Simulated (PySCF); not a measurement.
An unknown shows these calculated signals:

$^{1}$H NMR (300 MHz, computed): δ 3.12 (m, 3H), 1.24 (m, 6H), 1.24 (m, 1H), 1.22 (m, 6H).

$^{13}$C{$^{1}$H} NMR (computed): δ 35.0 (CH), 33.8 (CH3), 17.2 (CH3), 16.8 (CH3).

[PySCF: shielding tensors at PBE0/pcSseg-1 (GIAO); GFN2-xTB structure; relativity neglected; isolated molecule; a single conformation; rapidly exchanging positions averaged]

Shifts are taken against calculated references (same method and geometry level): $^{1}$H and $^{13}$C against TMS.

**Question.** Which of these does the molecule contain: an aldehyde, an N-methyl group, a non-aromatic C=C double bond, a (CH3)2CH unit, a vinyl group CH=CH2?

**Answer.** 
- An aldehyde: no.
- An N-methyl group: yes (δC 33.8; δH 3.12 (m)).
- A non-aromatic C=C double bond: no.
- A (CH3)2CH unit: yes (δC 17.2, 35.0; δH 1.24 (m), 1.24 (m)).
- A vinyl group CH=CH2: no.

The data belong to SMILES CN=P(C)(C)C(C)C, C6H16NP; they needn't prove each group on their own.

Carbon signals by region: 4 below 50 ppm.

Splittings by $^{31}$P in the carbon and heteronuclear signals aren't shown, as no couplings were computed. Shifts are as computed. Against solution values, carbons near 30 ppm lie about +3 ppm off and those near 130 ppm about +5 ppm. Of 1211 compounds with measured shifts, 218 miss one by over three times the rms of a fit or turn the order of signals round; such compounds aren't used in these exercises. Multiplicities follow the n + 1 count of equivalent neighbours, as no J values were calculated; m marks all less simple cases, F and P coupling included.

The PBE0/pcSseg-1 NMR shielding run behind this (24 atoms in its input) took 44 s of wall time on one thread of Arm Neoverse V1, with a peak memory of 1.1 GiB. The host was shared with other jobs, which can slow a run.
